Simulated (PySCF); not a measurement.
## Two-component Hartree-Fock for Fr⁵⁶⁺ (francium, charge +56)

Start: [Ar] 3d10 4s2 4p1; 4p1/2 filled at m_j = +1/2. Calculated with PySCF 2.14 in an even-tempered Gaussian basis (16 s from 9.2 bohr⁻², ratio 2.8; 13 p from 12 bohr⁻², ratio 2.8; 8 d from 21 bohr⁻², ratio 2.8; 4 f from 49 bohr⁻², ratio 3): generalised Hartree-Fock with the X2C-1e Hamiltonian and a Gaussian nucleus; one run each with spin-orbit coupling (SO) switched off, then screened by Boettger's factors.

```json
{"spinor shell": "1s1/2", "electrons": "2", "ε, spin-free (eV)": "-105014.9", "ε, screened SO (eV)": "-104956.9", "weight of nominal j (screened SO)": "1.000", "rms radius, screened SO (bohr)": "0.0166"}
{"spinor shell": "2s1/2", "electrons": "2", "ε, spin-free (eV)": "-21998.6", "ε, screened SO (eV)": "-21979.0", "weight of nominal j (screened SO)": "1.000", "rms radius, screened SO (bohr)": "0.0670"}
{"spinor shell": "2p1/2", "electrons": "2", "ε, spin-free (eV)": "-19130.5", "ε, screened SO (eV)": "-21263.6", "weight of nominal j (screened SO)": "1.000", "rms radius, screened SO (bohr)": "0.0564"}
{"spinor shell": "2p3/2", "electrons": "4", "ε, spin-free (eV)": "-19130.5", "ε, screened SO (eV)": "-18336.4", "weight of nominal j (screened SO)": "1.000", "rms radius, screened SO (bohr)": "0.0653"}
{"spinor shell": "3s1/2", "electrons": "2", "ε, spin-free (eV)": "-7750.8", "ε, screened SO (eV)": "-7743.4", "weight of nominal j (screened SO)": "1.000", "rms radius, screened SO (bohr)": "0.169"}
{"spinor shell": "3p1/2", "electrons": "2", "ε, spin-free (eV)": "-6922.3", "ε, screened SO (eV)": "-7431.3", "weight of nominal j (screened SO)": "1.000", "rms radius, screened SO (bohr)": "0.161"}
{"spinor shell": "3d3/2", "electrons": "4", "ε, spin-free (eV)": "-6160.8", "ε, screened SO (eV)": "-6245.8", "weight of nominal j (screened SO)": "1.000", "rms radius, screened SO (bohr)": "0.153"}
{"spinor shell": "3d5/2", "electrons": "6", "ε, spin-free (eV)": "-6160.8", "ε, screened SO (eV)": "-6097.6", "weight of nominal j (screened SO)": "1.000", "rms radius, screened SO (bohr)": "0.157"}
{"spinor shell": "4s1/2", "electrons": "2", "ε, spin-free (eV)": "-3736.8", "ε, screened SO (eV)": "-3734.5", "weight of nominal j (screened SO)": "1.000", "rms radius, screened SO (bohr)": "0.350"}
{"spinor shell": "4p1/2", "electrons": "1", "ε, spin-free (eV)": "-3458.7", "ε, screened SO (eV)": "-3625.9", "weight of nominal j (screened SO)": "1.000", "rms radius, screened SO (bohr)": "0.338"}
```

Where does 3p3/2 lie, and what is the 3p spin-orbit splitting (screened SO)?

At -6725.9 eV, 705.41 eV above 3p1/2.

| quantity | spin-free | screened SO |
| --- | --- | --- |
| E (hartree) | -21723.02836 | -21783.61339 |
| M_J | 1/2 | 1/2 |
| ⟨J²⟩ | 1.121 | 0.751 |
| ⟨L²⟩ | 2.002 | 2.109 |
| ⟨S²⟩ | 0.751 | 0.858 |

Each row is a mean over spinors that exchange with the open shell spreads, by up to 9.097 eV (3p1/2).

Breit and QED terms are absent; they matter most for the inner s and p1/2 levels.

Densities and radii are taken from the X2C orbitals without a picture-change correction, which distorts them close to the nucleus.

Without spin-orbit coupling the j labels of p, d and f shells carry no meaning; the spin-free column gives the mean over the occupied spinors of each nl shell, and its ⟨J²⟩ belongs to a mixture of degenerate components.
